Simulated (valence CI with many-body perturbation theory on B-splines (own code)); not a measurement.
**Sg75+: electric-dipole lines**

Calculated by valence CI with perturbative core correlation (CI+MBPT): three valence electrons over a frozen Dirac-Fock core [Ar] 3d10, radial functions for each j: 11 s, 11 p, 10 d, 8 f, 5 g, 2 h, with the one-electron correlation potential Σ1, the two-electron term Σ2, the three-electron term Σ3, Breit, model QED; selected CI, second order for the rest, scaled by the run's own slope (own B-spline code, finite nucleus).

No measured spectrum was set against this ion. As an estimate, large intervals hold to a few tenths of a per cent, small ones and those within an open d or f shell to about a per cent.

Lines 1 to 50 of 545 in falling wavelength, among levels below 201.10 Ry, chosen from the strongest by gf and those to the six lowest levels. Wavelengths and rates use the calculated energies. Electric multipoles are in the length gauge with retardation, E1 and E2 with the static RPA response of the core. Weak lines are less certain than strong ones. Lines between different terms over intervals too small for the method are left out, as are lines whose strength nearly cancels. Where a level lies close to another of its J and parity, the split of strength between their lines is uncertain. The highest levels of a list are the least certain.

Levels are named by their leading jj configuration (3d3/2^4 stands for four electrons in 3d with j = 3/2), which in mixed levels can hold well under half, so a name can repeat and another be missing. Letters in brackets count levels of one name in rising energy.

```csv
λ vac (Å),Upper,Lower,A (s⁻¹),log gf,Branch %
126.3,(4s^2 5p1/2) J=1/2,(4s^2 5s) J=1/2,4.31e+10,-0.69,0.1
73.72,(4s 4p1/2 4p3/2) J=3/2 [a],(4s^2 4p3/2) J=3/2,7.59e+09,-1.61,3.8
70.52,(4p1/2 4p3/2 4f5/2) J=9/2,(4s 4p3/2 4f5/2) J=7/2 [b],3.05e+10,-0.64,0.4
70.44,(4p1/2 4d3/2 4f5/2) J=9/2,(4s 4d3/2 4f5/2) J=7/2 [a],5.20e+10,-0.41,25.5
69.53,(4p1/2 4p3/2 4d5/2) J=7/2 [b],(4s 4p3/2 4d5/2) J=5/2 [b],3.79e+10,-0.66,0.3
69.43,(4p1/2 4p3/2 4f7/2) J=11/2,(4s 4p3/2 4f7/2) J=9/2 [b],4.94e+10,-0.37,0.6
68.68,(4s 4p1/2 4f5/2) J=7/2,(4s^2 4f5/2) J=5/2,5.76e+10,-0.49,4.9
68.47,(4p1/2 4d5/2^2) J=9/2,(4s 4d5/2^2) J=7/2,4.95e+10,-0.46,1.4
68.45,(4p1/2 4p3/2 4f7/2) J=9/2 [b],(4s 4p3/2 4f7/2) J=7/2 [b],4.12e+10,-0.54,0.5
68.14,(4s 4p1/2 4d5/2) J=7/2,(4s^2 4d5/2) J=5/2,5.27e+10,-0.53,3.6
67.69,(4s 4p1/2 4p3/2) J=5/2,(4s^2 4p3/2) J=3/2,4.68e+10,-0.71,99.2
67.53,(4s 4p1/2 4f7/2) J=9/2,(4s^2 4f7/2) J=7/2,7.10e+10,-0.31,12.8
67.39,(4p1/2 4d3/2 4d5/2) J=9/2,(4s 4p3/2 4f5/2) J=9/2,2.99e+10,-0.69,1.3
66.08,(4s 4p1/2 4f7/2) J=7/2 [b],(4s^2 4f7/2) J=7/2,5.45e+10,-0.54,8.4
65.16,(4s 4p1/2 4f7/2) J=5/2,(4s^2 4f7/2) J=7/2,6.68e+10,-0.59,8.1
64.81,(4p1/2 4p3/2 4d3/2) J=7/2,(4s 4p3/2 4d3/2) J=7/2,4.38e+10,-0.66,0.3
64.73,(4s 4p1/2 4d5/2) J=5/2 [b],(4s^2 4d5/2) J=5/2,5.31e+10,-0.70,3.3
64.67,(4p1/2^2 4p3/2) J=3/2,(4s 4p1/2 4p3/2) J=3/2 [b],5.01e+10,-0.90,0.7
64.32,(4s 4p1/2^2) J=1/2,(4s^2 4p1/2) J=1/2,1.09e+11,-0.87,100.0
64.03,(4p1/2 4p3/2 4f5/2) J=9/2,(4s 4d3/2 4d5/2) J=9/2,4.17e+10,-0.59,0.5
63.93,(4p1/2^2 4d5/2) J=5/2,(4s 4p1/2 4d5/2) J=3/2,5.34e+10,-0.71,3.3
63.46,(4p1/2 4d5/2^2) J=3/2,(4s 4d5/2^2) J=5/2,8.69e+10,-0.68,2.5
63.14,(4p1/2^2 4d5/2) J=5/2,(4s 4p1/2 4d5/2) J=5/2 [b],6.69e+10,-0.62,4.1
63.02,(4p1/2 4d3/2^2) J=3/2,(4s 4d3/2^2) J=5/2,8.84e+10,-0.68,0.3
62.92,(4p1/2 4p3/2 4f7/2) J=7/2 [b],(4s 4p3/2 4f7/2) J=5/2 [a],6.07e+10,-0.54,0.6
62.56,(4p1/2^2 4f7/2) J=7/2,(4s 4p1/2 4f7/2) J=5/2,9.44e+10,-0.35,11.6
62.36,(4p1/2 4d5/2^2) J=7/2,(4s 4d5/2^2) J=9/2,8.16e+10,-0.42,1.5
61.91,(4p1/2 4p3/2 4f7/2) J=5/2 [b],(4s 4p3/2 4f7/2) J=3/2,9.03e+10,-0.51,0.7
61.74,(4p1/2^2 4f7/2) J=7/2,(4s 4p1/2 4f7/2) J=7/2 [b],9.26e+10,-0.37,11.4
61.71,(4p1/2 4d5/2^2) J=9/2,(4s 4d5/2^2) J=9/2,5.06e+10,-0.54,1.5
61.71,(4p1/2 4p3/2 4d5/2) J=3/2 [a],(4s 4p3/2 4d5/2) J=5/2 [a],9.67e+10,-0.66,0.8
61.61,(4p1/2 4p3/2 4f7/2) J=5/2 [a],(4s 4p3/2 4f7/2) J=7/2 [a],6.16e+10,-0.68,0.5
61.60,(4p1/2^2 4f5/2) J=5/2,(4s 4p1/2 4f5/2) J=7/2,8.66e+10,-0.53,1.2
61.47,(4s 4p1/2 4p3/2) J=3/2 [b],(4s^2 4p3/2) J=3/2,7.20e+10,-0.79,0.7
60.89,(4p1/2 4p3/2 4f7/2) J=7/2 [a],(4s 4p3/2 4f7/2) J=9/2 [a],8.91e+10,-0.40,0.7
60.57,(4s 4p1/2 4p3/2) J=1/2,(4s^2 4p3/2) J=3/2,7.91e+10,-1.06,0.4
60.52,(4p1/2^2 4f7/2) J=7/2,(4s 4p1/2 4f7/2) J=9/2,1.35e+11,-0.23,16.6
60.35,(4p1/2^2 4d3/2) J=3/2,(4s 4p1/2 4d3/2) J=5/2,1.52e+11,-0.48,40.7
60.26,(4p1/2 4p3/2 4f7/2) J=9/2 [b],(4s 4p3/2 4f7/2) J=9/2 [a],5.59e+10,-0.52,0.7
60.23,(4p1/2 4d3/2 4d5/2) J=7/2 [b],(4s 4p3/2 4f5/2) J=9/2,8.72e+10,-0.42,0.5
60.20,(4p1/2^2 4d5/2) J=5/2,(4s 4p1/2 4d5/2) J=7/2,1.38e+11,-0.35,8.4
60.16,(4p1/2 4p3/2 4f7/2) J=9/2 [a],(4s 4p3/2 4f7/2) J=11/2,1.08e+11,-0.23,0.8
60.10,(4p1/2 4p3/2 4f5/2) J=7/2 [b],(4s 4d3/2 4d5/2) J=9/2,1.06e+11,-0.34,0.6
59.88,(4p1/2^2 4f5/2) J=5/2,(4s 4p3/2^2) J=5/2,6.38e+10,-0.69,0.9
59.42,(4p1/2 4p3/2 4d5/2) J=7/2 [a],(4s 4p3/2 4d5/2) J=9/2,1.11e+11,-0.33,0.9
59.18,(4p1/2 4p3/2 4d5/2) J=5/2 [b],(4s 4p3/2 4d5/2) J=7/2 [a],6.85e+10,-0.67,0.5
59.00,(4p1/2 4p3/2 4f7/2) J=11/2,(4s 4p3/2 4f7/2) J=11/2,6.94e+10,-0.36,0.8
58.98,(4p1/2^2 4p3/2) J=3/2,(4s 4p1/2 4p3/2) J=5/2,1.59e+11,-0.48,2.1
58.75,(4p1/2 4p3/2^2) J=3/2,(4s 4p3/2^2) J=5/2,1.00e+11,-0.68,0.4
58.01,(4p1/2 4p3/2 4d5/2) J=9/2,(4s 4p3/2 4d5/2) J=9/2,7.15e+10,-0.44,0.9
```

The calculation behind this took 2.1 min (wall time) on one thread of Intel Xeon Platinum 8259CL (Skylake/Cascade Lake). The host was shared, so the time is rough.
